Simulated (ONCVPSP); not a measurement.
# Building the ONCV potential for I (PBE, scalar-relativistic).

* Element: I (Z = 53)
* Generator: ONCVPSP 4.0.1
* Type: optimised norm-conserving Vanderbilt (ONCV)
* Functional: PBE
* Relativity: scalar-relativistic
* Frozen core: [Ar] 3d10 4s2
* Valence charge: 23
* Reference configuration: 4p6 4d10 5s1.5 5p5.5
* Partial waves: 5s: rc 1.30 bohr, ncon 4, nbas 8, qcut 4.5 1/bohr, 2 projectors, debl 1 Ha; 4p+5p: rc 1.50 bohr, ncon 3, nbas 6, qcut 10.6 1/bohr, 2 projectors; 4d: rc 1.30 bohr, ncon 5, nbas 10, qcut 13.8 1/bohr, 2 projectors, debl 2.3 Ha
* Local potential: polynomial inside 1.05 bohr (lpopt 5, dvloc0 1 Ha)
* Core correction: Teter function, fcfact 4.5, rcfact 1.65

All-electron outer shells of the reference configuration (PBE, scalar-relativistic, ld1.x):

| shell | level (eV) | outermost node (bohr) | outermost maximum (bohr) |
| --- | --- | --- | --- |
| 3d | -606.67 | – | 0.23 |
| 4s | -181.29 | 0.37 | 0.68 |
| 4p | -128.26 | 0.37 | 0.72 |
| 4d | -50.94 | 0.35 | 0.78 |
| 5s | -17.77 | 0.88 | 1.70 |
| 5p | -7.36 | 0.96 | 2.02 |

(1) Does this generation succeed?

Answers

(1) No. ONCVPSP 4.0.1 stopped with "optimize: ERROR ps0norm > uunorm, code will stop": the continuity conditions at rc already need more norm inside rc than the all-electron wave has, so norm conservation cannot be met. It happened in the s channel.

Run time: the ONCVPSP run behind this lasted 0.3 s of wall time on one thread (processor not recorded).
